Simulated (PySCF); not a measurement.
$^{19}$F chemical shifts

Computational details: shielding tensors at PBE0/pcSseg-1 (GIAO), coordinates at the GFN2-xTB level, in PySCF 2.14 (one conformer, relativity neglected, fast rotation and ring inversion assumed for equivalent nuclei, no solvent).

Shieldings were converted by a linear fit to measured shifts: $^{19}$F: δ = 146.13 − 0.903σ +14.6 on sp3 carbon (rms 6.0 ppm, 223 shifts, 7.0 ppm with the 5 outliers that the fit left out vs CFCl3, solution or neat liquid). A few per cent of atoms miss by over 2 rms, more outside the fitted compound classes.

(1) Give the $^{19}$F shifts of `Cc1cc(C(F)(F)F)ns1`, `CO[SiH2][C@@H](C)C(F)F`.

(2) Order these by $^{19}$F shift, lowest first.
A. Cc1cc(C(F)(F)F)sn1
B. CNN(C)CC(F)(F)F
C. C=Cc1cnc(F)[nH]1

Results:

(1) 
| compound | environment | δ (ppm) |
| --- | --- | --- |
| Cc1cc(C(F)(F)F)ns1 | fluorine of a CF3 group (×3) | -63.3 |
| [CH3:1][O:2][SiH2:3][C@@H:4]([CH3:5])[CH:6]([F:7])[F:8] | F7: fluorine of a CF2 group | -106.2 |
| [CH3:1][O:2][SiH2:3][C@@H:4]([CH3:5])[CH:6]([F:7])[F:8] | F8: fluorine of a CF2 group | -114.6 |

(2) C (-115.0 ppm, aryl fluorine), B (-70.1 ppm, fluorine of a CF3 group), A (-55.6 ppm, fluorine of a CF3 group).

Cost: 5 timed runs behind this (PBE0/pcSseg-1 NMR shielding; inputs of 13 to 18 atoms) needed 25 to 44 s of wall time each (median 36 s), on one thread of various Arm Neoverse and Intel Xeon processors (where recorded). Some hosts were shared with other jobs.
